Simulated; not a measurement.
Reaction (formal exchange of groups at the Se–C bond): `CSC[SeH]` + `C#CC` → `C#CC[SeH]` + `CSC`

Computed with an electronic-structure code on PBE0-D4/def2-TZVP structures; ΔE is electronic, products minus reactants. CCSD(T)/CBS adds triple-zeta CCSD(T) − MP2 to the extrapolated MP2 energy (def2 sets, frozen cores). This one scheme is used for every species. Functionals use def2-TZVPP. For Se outer-core shells are correlated without core-valence functions, which leaves a few kJ/mol of doubt a bond. Scalar relativity is left out up to krypton. Each species was taken in one conformer, which may not be the lowest.

`CSC[SeH]`:

```xyz
10

C     0.777   -0.774    1.157
S    -0.555   -1.150    0.017
C    -1.010    0.498   -0.501
Se    0.335    1.522   -1.500
H     0.410   -0.229    2.029
H     1.194   -1.727    1.483
H     1.553   -0.196    0.652
H    -1.902    0.398   -1.117
H    -1.254    1.127    0.357
H     0.451    0.532   -2.578
```

`C#CC`:

Cartesian coordinates in Å:
```
C -0.223 0.623 -1.566
C -0.066 0.183 -0.461
C 0.125 -0.348 0.874
H -0.363 1.013 -2.546
H 1.178 -0.575 1.056
H -0.201 0.371 1.629
H -0.449 -1.267 1.013
```

`C#CC[SeH]`:

```xyz
8

C    -1.477    1.522    0.063
C    -0.624    0.690    0.204
C     0.400   -0.314    0.349
Se    0.751   -1.135   -1.412
H    -2.233    2.262   -0.053
H     0.078   -1.099    1.034
H     1.327    0.128    0.712
H     1.778   -2.053   -0.896
```

`CSC`:

Z-matrix (Å, degrees):
```
C
S 1 1.795
H 1 1.090 2 107.2
H 1 1.092 2 111.2 3 118.7
H 1 1.092 2 111.2 3 -118.7
C 2 1.795 1 99.4 3 -180.0
H 6 1.092 2 111.2 1 61.3
H 6 1.090 2 107.2 1 -180.0
H 6 1.092 2 111.2 1 -61.3
```

```json
{"level": "PBE-D4", "ΔE (kcal/mol)": "3.8", "difference from CCSD(T)/CBS": "0.3"}
{"level": "PBE0-D4", "ΔE (kcal/mol)": "3.5", "difference from CCSD(T)/CBS": "0.0"}
{"level": "ωB97X-V", "ΔE (kcal/mol)": "3.1", "difference from CCSD(T)/CBS": "-0.4"}
{"level": "ωB97M-V", "ΔE (kcal/mol)": "3.2", "difference from CCSD(T)/CBS": "-0.3"}
{"level": "B2PLYP", "ΔE (kcal/mol)": "2.7", "difference from CCSD(T)/CBS": "-0.8"}
{"level": "PBE", "ΔE (kcal/mol)": "3.3", "difference from CCSD(T)/CBS": "-0.2"}
{"level": "r2SCAN", "ΔE (kcal/mol)": "3.5", "difference from CCSD(T)/CBS": "0.0"}
{"level": "PBE0", "ΔE (kcal/mol)": "3.1", "difference from CCSD(T)/CBS": "-0.4"}
{"level": "HF/def2-TZVPP", "ΔE (kcal/mol)": "1.5", "difference from CCSD(T)/CBS": "-2.0"}
{"level": "MP2/def2-TZVPP", "ΔE (kcal/mol)": "3.2", "difference from CCSD(T)/CBS": "-0.3"}
{"level": "CCSD/def2-TZVPP", "ΔE (kcal/mol)": "2.6", "difference from CCSD(T)/CBS": "-0.9"}
{"level": "HF/def2-QZVPP", "ΔE (kcal/mol)": "1.4", "difference from CCSD(T)/CBS": "-2.1"}
{"level": "MP2/def2-QZVPP", "ΔE (kcal/mol)": "3.5", "difference from CCSD(T)/CBS": "0.0"}
{"level": "SCS-MP2/def2-QZVPP", "ΔE (kcal/mol)": "2.9", "difference from CCSD(T)/CBS": "-0.6"}
{"level": "HF/CBS(def2)", "ΔE (kcal/mol)": "1.4", "difference from CCSD(T)/CBS": "-2.1"}
{"level": "CCSD/CBS(def2)", "ΔE (kcal/mol)": "3.2", "difference from CCSD(T)/CBS": "-0.3"}
{"level": "CCSD(T)/CBS", "ΔE (kcal/mol)": "3.5", "difference from CCSD(T)/CBS": "0"}
```

Largest T1 diagnostic among the species: 0.011.

In def2-TZVPP, CCSD(T) changes the Hartree–Fock value by +1.5 kcal/mol (the triples alone add +0.3 kcal/mol) and MP2 changes it by +1.8 kcal/mol. The D4 term adds +0.8 kcal/mol with B3LYP and +0.5 kcal/mol with PBE0; it sums over pairs of atoms, weighted by their polarisabilities, and B3LYP, whose exchange is more repulsive, gets the larger term.

B3LYP here is the variant with VWN-RPA as its local correlation; programs differ in this.

CCSD(T)/CBS has its own doubt, a few kJ/mol and more with outer-core shells, so smaller differences from it don't rank the levels.

Wall-clock times of runs on species here (7 to 10 atoms): PBE-D4/def2-TZVPP single point (4 runs), 0.7 to 3.1 s each; B97M-V/def2-TZVPP single point (3 runs), 2.2 to 13 s each; wB97X-V/def2-TZVPP single point (4 runs), 2.1 to 9.5 s each; PBE0-D4/def2-TZVP relaxation (4 runs), 4.9 to 30 s each; MP2/def2-QZVPP single point (3 runs), 12 to 25 s each; CCSD(T)/def2-TZVPP single point (4 runs), 7 s to 2.6 min each. They ran on 2 to 4 threads of Arm Neoverse V1 (where recorded). Some hosts were shared, and the program was a development build.
